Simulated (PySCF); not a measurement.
# Ionising BAt

RHF; PySCF, scalar-relativistic core potentials, basis sets B cc-pVDZ, At cc-pVDZ-PP with ECP60. Neutral (RHF): singlet (closed shell), Re = 2.268 Å, ωe = 524 cm⁻¹, De = 1.84 eV, HOMO -9.55 eV, LUMO 1.15 eV.

BAt⁺ (UHF): doublet (σ ↑), Re = 2.079 Å, ωe = 685 cm⁻¹. The energies at the minima are -285.95122 hartree for BAt and -285.65132 for BAt⁺.

(1) Work out the adiabatic ionisation energy, without and with harmonic zero-point energies (1 hartree = 27.2114 eV, 1 eV = 8065.5 cm⁻¹), and the change of the bond length.

Spin–orbit coupling is left out, which matters for elements this heavy, above all for dissociation energies. Where the molecule has an RHF reference, its open-shell atoms are computed with UHF. Hartree–Fock leaves out correlation, which carries a large part of most bond energies and some tenths to 1 eV of ionisation energies. States were picked by a PBE0 search and need not be the measured ground states.

Neutral and ion stand on different kinds of reference determinant, which adds to the error of the difference.

Answers

(1) At HF: 0.29990 hartree = 8.161 eV between the minima; the zero-point term (685.0 − 524.0)/2 cm⁻¹ = +0.010 eV makes it 8.171 eV. Re changes by -18.9 pm against the neutral. Minus the HOMO energy is 9.55 eV, +1.39 eV from the value between the minima; Hartree–Fock orbital energies leave out relaxation and correlation. The electron leaves a σ orbital, and the shorter bond of the ion fits an antibonding orbital, or a change in how ionic the bond is.
